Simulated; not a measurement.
Species: Se4+. Configuration: [Ar] 3d9.5 4s2 4f0.5 (fractional occupations, a model configuration).

All-electron calculation, scalar-relativistic Kohn-Sham, exchange-only PBE, spin-polarised, spherical densities, point nucleus; open shells are filled with parallel spins first. Program: a radial shooting solver on a logarithmic mesh with Libxc functionals.

Energy parts (eV):
part                   energy
total              -65932.747
kinetic             67323.825
electron-nucleus  -157205.502
Hartree             26245.709
exchange            -2296.778

Orbitals (lengths in bohr, moments of r in powers of bohr; r(max) is where P^2 peaks):
| orbital | occ. | eigenvalue (eV) | r(max) | <r^4> | <r^2> |
|---|---|---|---|---|---|
| 1s up | 1 | -12569.61 | 0.02880 | 0.00001763 | 0.002616 |
| 1s down | 1 | -12569.61 | 0.02880 | 0.00001763 | 0.002616 |
| 2s up | 1 | -1670.410 | 0.1645 | 0.003545 | 0.04527 |
| 2s down | 1 | -1669.906 | 0.1644 | 0.003542 | 0.04525 |
| 2p up | 3 | -1476.968 | 0.1317 | 0.002579 | 0.03585 |
| 2p down | 3 | -1476.592 | 0.1317 | 0.002576 | 0.03583 |
| 3s up | 1 | -274.0841 | 0.5010 | 0.2233 | 0.3750 |
| 3s down | 1 | -273.2714 | 0.5011 | 0.2239 | 0.3754 |
| 3p up | 3 | -213.4542 | 0.4985 | 0.2710 | 0.4003 |
| 3p down | 3 | -212.6492 | 0.4987 | 0.2719 | 0.4010 |
| 3d up | 5 | -113.3059 | 0.4484 | 0.4558 | 0.4626 |
| 3d down | 4.5 | -112.4801 | 0.4488 | 0.4601 | 0.4646 |
| 4s up | 1 | -65.4265 | 1.392 | 11.10 | 2.730 |
| 4s down | 1 | -64.9746 | 1.391 | 10.98 | 2.719 |
| 4f up | 0.5 | -18.1394 | 3.045 | 285.5 | 13.62 |

The highest occupied level is 4f up at -18.139 eV. The density falls to 0.001 e/bohr^3 at r = 3.60 bohr. Spin moment in Bohr magnetons: 1. Summed over all electrons, <r^2> = 20.13 bohr^2, which gives a Langevin (diamagnetic) susceptibility term of -15.9 x 10^-6 cm^3/mol.

The run behind this took 0.15 s on one thread (processor not recorded).
